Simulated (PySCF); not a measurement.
**GePh2H2: computed shieldings and shifts**

GePh2H2, C12H12Ge, point group C2.

Geometry:
```
atom   x (Å)   y (Å)   z (Å)
 Ge1  -1.446  -0.006  -1.023
  C2  -1.466  -0.001   0.926
  C3  -1.421   1.204   1.639
  C4  -1.389   1.209   3.032
  C5  -1.402   0.004   3.734
  C6  -1.450  -1.203   3.039
  C7  -1.482  -1.204   1.645
  H8  -1.412   2.158   1.102
  H9  -1.355   2.157   3.574
 H10  -1.379   0.006   4.827
 H11  -1.464  -2.150   3.585
 H12  -1.522  -2.159   1.113
 C13   0.386  -0.005  -1.687
 C14   1.075  -1.209  -1.888
 C15   2.401  -1.208  -2.319
 C16   3.058  -0.001  -2.557
 C17   2.384   1.204  -2.363
 C18   1.058   1.199  -1.932
 H19   0.574  -2.164  -1.709
 H20   2.925  -2.155  -2.473
 H21   4.096   0.000  -2.897
 H22   2.893   2.153  -2.552
 H23   0.542   2.153  -1.789
 H24  -2.158   1.263  -1.533
 H25  -2.158  -1.278  -1.523
```

GIAO calculations in PySCF 2.14 on the PBE0-D3(BJ)/def2-SVP structure: isolated species, non-relativistic, equivalent atoms averaged; basis pcSseg-1 (pcSseg-2 on Ge).

Q: Give the isotropic shieldings (ppm) with B3LYP, PBE, PBE0.

A: 
```tsv
atoms	environment	B3LYP	PBE	PBE0
Ge1	germanium bonded to 2 C, 2 H	1406	1385	1446
C2/C13	carbon bonded to 2 C, Ge	33.5	37.5	41.1
C3/C7/C14/C18	carbon bonded to 2 C, H	38.5	42.3	43.9
C5/C16	carbon bonded to 2 C, H	44.2	48.0	49.7
C4/C6/C15/C17	carbon bonded to 2 C, H	45.0	48.5	50.6
H8/H12/H19/H23	hydrogen on a carbon bonded to 2 C	23.76	23.54	23.50
H10/H21	hydrogen on a carbon bonded to 2 C	24.09	23.89	23.83
H9/H11/H20/H22	hydrogen on a carbon bonded to 2 C	24.09	23.88	23.83
H24/H25	hydrogen on a germanium bonded to 2 C	26.31	25.99	26.12
HOMO–LUMO gap (eV)	–	6.09	4.65	6.48
```

Q: And the chemical shifts, against references computed in the same way?

A: 
| atoms | nucleus, reference | B3LYP | PBE | PBE0 |
| --- | --- | --- | --- | --- |
| C2/C13 | $^{13}$C, TMS | 145.8 | 142.5 | 143.3 |
| C3/C7/C14/C18 | $^{13}$C, TMS | 140.8 | 137.7 | 140.5 |
| C5/C16 | $^{13}$C, TMS | 135.0 | 132.0 | 134.7 |
| C4/C6/C15/C17 | $^{13}$C, TMS | 134.2 | 131.5 | 133.8 |
| H8/H12/H19/H23 | $^{1}$H, TMS | 7.62 | 7.65 | 7.76 |
| H10/H21 | $^{1}$H, TMS | 7.29 | 7.31 | 7.44 |
| H9/H11/H20/H22 | $^{1}$H, TMS | 7.29 | 7.32 | 7.43 |
| H24/H25 | $^{1}$H, TMS | 5.07 | 5.21 | 5.15 |

Q: Which part of the shielding of Ge1 depends on the functional?

A: Diamagnetic: B3LYP 2760, PBE 2761, PBE0 2761 ppm; paramagnetic: B3LYP -1354, PBE -1376, PBE0 -1315 ppm. The diamagnetic part, set mainly by inner electrons, hardly moves; the paramagnetic part goes with low-lying magnetically allowed excitations and carries the spread.

Relativistic effects, spin–orbit coupling among them, are left out; they matter for Ge and for the light atoms bonded to it.

Wall time of the runs with 25 atoms in the input: B3LYP/pcSseg-1 Ge:pcSseg-2 NMR shielding, 64 s; PBE/pcSseg-1 Ge:pcSseg-2 NMR shielding, 76 s; PBE0/pcSseg-1 Ge:pcSseg-2 NMR shielding, 89 s. They ran on 2 threads of AMD EPYC 7R43. This isn't a like-for-like benchmark. The hosts were shared with other jobs.
